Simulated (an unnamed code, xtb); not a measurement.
One start relaxed at several levels (xtb for GFN2-xTB, else the unnamed code in def2-TZVP; the unnamed code runs unrestricted): [disiloxane]+ (intended: bonds 6 H–Si, 2 O–Si), bond Si3-H9 stretched by 1.4 A.

```xyz
9

Si     0.3799     1.1107    -1.1496
O      0.1624    -0.2181    -0.2483
Si    -0.1001    -1.1966     1.0165
H      0.5865     0.6088    -2.5055
H     -0.8267     1.9264    -1.0346
H      1.5513     1.8119    -0.6297
H      0.9727    -0.9700     1.9819
H     -0.0695    -2.5443     0.4547
H     -2.6563    -0.5286     2.1143
```
Charge +1, spin multiplicity 2.

Bonds are judged by distance (1.2 times the sum of covalent radii, 1.32 for bridging hydrogen, 1.5 where pieces are held stiffly; atoms across a flat four-ring of two O, N, S or halogen bridges, and doubly bridged s-block atoms, are not joined).

The multiplicity alone is fixed; the levels may sit in different spatial states.

| level | first stationary point | lowering from it (kcal/mol) | final structure | point group | O–Si bonds (Å) | Si–H bonds (Å) | lowest mode (cm⁻¹) | rough cost (core-s, shared machine) |
|---|---|---|---|---|---|---|---|---|
| GFN2-xTB | minimum | 0.0 | same bonds | C2 | 1.628 | 1.455 to 1.481 | 54 | - |
| PBE | minimum | 0.0 | same bonds | C2v | 1.669 | 1.480 to 1.518 | 30 | 200 |
| PBE0 | minimum | 0.0 | same bonds | C2 | 1.664 | 1.475 to 1.525 | 52 | 500 |

GFN2-xTB: This xTB method has no spin polarisation; the multiplicity only sets the occupations.
PBE: At the end point <S²> = 0.75.
PBE0: Another start of this set ends 4.78 kcal/mol lower at this level (bonds 2 H–O, 4 H–Si, 1 O–Si, 1 Si–Si; C1).
PBE0: At the end point <S²> = 0.76.
